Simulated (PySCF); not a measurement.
These compounds are isomers of formula C$_{7}$H$_{8}$NP.

A. `C=Cc1ncc(C)cp1`
B. SMILES c1cpc(C2CC2)cn1
C. SMILES N1=C(C2CC2)P=CC=C1
D. `N1=CC=CC=C1/P=C\C`
E. `C=CPc1cccnc1`
F. `C=Cc1nccpc1C`

Spectrum 1. 13C{1H} NMR (computed): δ 183.5 (C), 155.9 (CH), 155.1 (CH), 154.3 (CH), 24.1 (CH2), 22.9 (CH).

Spectrum 2. 13C{1H} NMR (computed): δ 157.9 (CH), 154.4 (CH), 146.8 (CH), 144.7 (CH), 139.8 (C), 128.9 (CH2), 127.9 (CH).

Spectrum 3. 13C{1H} NMR (computed): δ 197.0 (C), 175.1 (CH), 153.3 (CH), 152.8 (CH), 135.1 (C), 124.9 (CH2), 23.4 (CH3).

Spectrum 4. 13C{1H} NMR (computed): δ 167.1 (C), 158.0 (C), 156.4 (CH), 154.5 (CH), 138.9 (CH), 132.4 (CH2), 25.8 (CH3).

Spectrum 5. 13C{1H} NMR (computed): δ 214.3 (C), 176.2 (CH), 150.0 (CH), 125.8 (CH), 30.3 (CH), 23.0 (CH2).

Spectrum 6. 13C{1H} NMR (computed): δ 202.8 (CH), 173.6 (C), 154.7 (CH), 141.3 (CH), 134.4 (CH), 127.1 (CH), 23.8 (CH3).

Theory: geometry from GFN2-xTB, PBE0/pcSseg-1 with gauge-including orbitals, in PySCF 2.14 (no relativistic terms, equivalent nuclei averaged, one conformer, isolated molecule).

Shifts are taken against calculated references (same method and geometry level): 13C (σref 186.93) against TMS. Splittings of carbon signals by F and P are missing where no couplings were computed. Shifts are as computed. Against solution values, carbons near 30 ppm lie about +3 ppm off and those near 130 ppm about +5 ppm. Of 1211 compounds with measured shifts, 218 miss one by over three times the rms of a fit or turn the order of signals round; such compounds aren't used in these exercises.

Match each spectrum to its structure.

## Answers

1–B, 2–E, 3–A, 4–F, 5–C, 6–D.

- Spectrum 1 (B): 6 13C signals; δC 155.1 is an aromatic CH next to a ring nitrogen; δC 154.3 is an aromatic CH next to a ring nitrogen.
- Spectrum 2 (E): 7 13C signals; δC 157.9 is an aromatic CH next to a ring nitrogen; δC 154.4 is an aromatic CH next to a ring nitrogen.
- Spectrum 3 (A): 7 13C signals; δC 153.3 is an alkene CH; δC 152.8 is an aromatic CH next to a ring nitrogen.
- Spectrum 4 (F): 7 13C signals; δC 154.5 is an aromatic CH next to a ring nitrogen; δC 138.9 is an alkene CH.
- Spectrum 5 (C): 6 13C signals; δC 150.0 is an aromatic CH next to a ring nitrogen; δC 30.3 is a three-membered-ring carbon.
- Spectrum 6 (D): 7 13C signals; δC 154.7 is an aromatic CH next to a ring nitrogen; δC 134.4 is an aromatic CH.

Time and hardware: 6 timed runs behind this (PBE0/pcSseg-1 NMR shielding; inputs of 17 atoms) needed 29 s to 2.2 min of wall time each (median 35 s), on one thread of Arm Neoverse V1 or Arm Neoverse V2 (where recorded). Some hosts were shared, so the times are rough.
